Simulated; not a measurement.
One change: `F[CH]([SiH3])[AlH][SH]` becomes `NC(F)[SiH3]`.

PBE0-D4/def2-TZVP geometries, multiplicity 1. Each molecule was computed in one conformer, which needn't be the lowest.

```
                                        property  `F[CH]([SiH3])[AlH][SH]`
  size of the dipole moment (PBE/def2-TZVPP) / D                      1.40
             HOMO–LUMO gap (PBE/def2-TZVPP) / eV                      4.46
           HOMO energy (ωB97M-V/def2-TZVPP) / eV                    -10.02
              LUMO energy (PBE0/def2-TZVPP) / eV                     -1.33
             HOMO energy (B3LYP/def2-TZVPP) / eV                     -7.58
size of the dipole moment (B3LYP/def2-TZVPP) / D                      1.58
```

(1) What does the change do to each property? (Estimate.)

## Answers

(1) Computed: 
```csv
property,`NC(F)[SiH3]`,shift
size of the dipole moment (PBE/def2-TZVPP) / D,1.28,-0.12
HOMO–LUMO gap (PBE/def2-TZVPP) / eV,6.22,1.76
HOMO energy (ωB97M-V/def2-TZVPP) / eV,-10.38,-0.36
LUMO energy (PBE0/def2-TZVPP) / eV,0.54,1.87
HOMO energy (B3LYP/def2-TZVPP) / eV,-7.75,-0.17
size of the dipole moment (B3LYP/def2-TZVPP) / D,1.26,-0.32
```

With PBE0 the HOMO falls by 0.16 eV and the LUMO rises by 1.87 eV, so the gap widens by about 2.03 eV. PBE moves the HOMO by 0.05 eV and ωB97M-V by -0.36 eV. Dipoles are sizes alone; their direction can turn.

B3LYP here is the variant with VWN-RPA as its local correlation; programs differ in this.

Positive LUMOs are unbound, so they and the gaps depend on the basis.

Wall-clock times of runs on species here (10 to 11 atoms): PBE0-D4/def2-TZVPP single point (2 runs), 3.1 to 4.2 s each on 2 to 4 threads; B97M-V/def2-TZVPP single point, 12 s on 2 threads; PBE0-D4/def2-TZVP relaxation (2 runs), 31 s each on 2 to 4 threads; PBE0-D4/def2-TZVP vibrational analysis, 2.5 min on 2 threads. They ran on Arm Neoverse V1 or Arm Neoverse V2. The hosts were shared with other jobs. The program was a development build.
